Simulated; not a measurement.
CH6BClSi can be A, `BC[SiH2]Cl`, or B, `CB([SiH3])Cl`.

Calculated with an electronic-structure code (gas phase, PBE0-D4/def2-TZVP geometries, no zero-point term in ΔE). CBS: MP2 limit from def2 TZ/QZ plus the TZ coupled-cluster correction, frozen cores. DFT in def2-TZVPP. One conformer a species, not always the lowest.

(1) Which isomer does CCSD(T)/CBS put lower? Give the gap. (An estimate is asked.)

(2) Give E(B) − E(A) in kcal/mol with CCSD/def2-TZVPP, LDA (SPW92), PBE-D4, MP2/def2-TZVPP, B2PLYP, r2SCAN-D4, CCSD(T)/def2-TZVPP. (An estimate is asked.)

(3) Does the order hold for the free energy at 298.15 K (harmonic terms from PBE0-D4)? (Estimate.)

Largest T1 diagnostic: 0.012.

Answers

(1) Computed: A, by 6.3 kcal/mol.

(2) The calculation gave: CCSD/def2-TZVPP 6.1, LDA (SPW92) 0.9, PBE-D4 2.0, MP2/def2-TZVPP 7.5, B2PLYP 6.0, r2SCAN-D4 4.7, CCSD(T)/def2-TZVPP 5.4. None reverses the order clearly.

(3) The calculation gave: Yes: G(B) − G(A) = +4.6 kcal/mol, for one conformer each. Modes under 60 cm⁻¹, often nearly free rotors, make the harmonic entropy too high.

At CCSD(T), def2-SVP lies −7.0 kcal/mol from the extrapolated value and def2-TZVPP −0.9 kcal/mol. From BLYP to BHLYP (50 % exact exchange), in def2-TZVPP and without D4, E(B) − E(A) moves by +3.5 kcal/mol.

Wall times of runs on species here (10 atoms): PBE-D4/def2-TZVPP single point (2 runs), 3.8 to 4.9 s each; PBE0-D4/def2-TZVPP single point (2 runs), 4.5 to 6.5 s each; CCSD(T)/def2-TZVPP single point (2 runs), 1.9 to 2.1 min each; PBE0-D4/def2-TZVP vibrational analysis (2 runs), 2.9 to 7.9 min each. They ran on 2 threads of Arm Neoverse V1 (where recorded). Some hosts were shared, and the program was a development build.
